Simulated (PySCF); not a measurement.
# Dipole response of Rn (radon, neutral)

[Rn], closed-shell 1S. Computed with PySCF 2.14 in x2c-TZVPPall with one added diffuse shell each of s, p, d, f type (12s8p7d4f, 99 functions), with scalar relativity by spin-free X2C-1e. Coupled (time-dependent) response in atomic units; α is the mean over directions.

```csv
method,mean α (bohr³),C₆ (like pair),S(−4)
UHF,32.42,397.7,159.5
PBE,35.06,437.9,197.2
PBE0,33.84,418.8,179.9
```

S(−4) is the Cauchy moment in α(ω) = α(0) + S(−4) ω² + …

Reference α: 35 ± 2 bohr³ (recommended; Schwerdtfeger and Nagle, table of static dipole polarizabilities (2023 update)). Published C₆: 408.0 (Gould and Bucko (2016)).

α(iu) at PBE:

| u (hartree) | α(iu) (bohr³) |
| --- | --- |
| 0 | 35.06 |
| 0.0500 | 34.58 |
| 0.100 | 33.22 |
| 0.200 | 28.86 |
| 0.300 | 23.97 |
| 0.500 | 16.17 |
| 0.750 | 10.47 |
| 1.00 | 7.349 |
| 1.50 | 4.301 |
| 2.00 | 2.902 |
| 3.00 | 1.637 |
| 5.00 | 0.7559 |

A single London oscillator, α(iu) = α/(1 + u²/ω²), gives C₆ = (3/4) ω α². Matching the computed C₆ needs ω = 4 × 437.9 / (3 × 35.06²) = 0.475 hartree.

Spin-orbit coupling, which splits the p, d and f shells strongly at this Z, is absent.
